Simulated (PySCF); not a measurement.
## [Pb(NC)3]+ at several levels of theory

Computed with PySCF 2.14.0 (density fitting, no spin-orbit coupling) at the geometry relaxed with PBE0:

```xyz
7
[Pb(NC)3]+ (singlet)
Pb    0.0000    0.0000    0.0000
N     2.0839    0.0000    0.0000
C     3.2776    0.0000    0.0000
N    -1.0420    1.8047    0.0000
C    -1.6388    2.8385    0.0000
N    -1.0420   -1.8047    0.0000
C    -1.6388   -2.8385    0.0000
```

```tsv
level	basis	state	HOMO (eV)	gap (eV)	charge on Pb1 (e)	dipole about the centre of mass (D)	largest force component (eV/Å)
PBE0	Pb def2-SVP with ECP60, N def2-SVP, C def2-SVP	singlet	-14.10	3.12	1.43	0.00	0.01
PBE0	Pb def2-TZVP with ECP60, N def2-TZVP, C def2-TZVP	singlet	-14.20	3.21	1.43	0.00	0.77
```

Charges are Mulliken's, which hang on the basis. The relaxation used the grid (50, 194), these runs (75, 302) or, all-electron (x2c bases, spin-free X2C Hamiltonian), (99, 590).

(1) A further run in the first row's basis gives HOMO (eV) -12.64, gap (eV) 1.43, charge on Pb1 (e) 1.20, dipole about the centre of mass (D) 0.00, largest force component (eV/Å) 1.04. Which level was it?
A. wB97X
B. BLYP

## Answers

(1) B. The others give HOMO -16.51 eV (wB97X).

Time and hardware: 4 timed runs behind this (inputs of 7 atoms) took 6.4 to 18 s of wall time each, on 2 threads of Arm Neoverse V1. The hosts were shared with other jobs, which can slow a run.
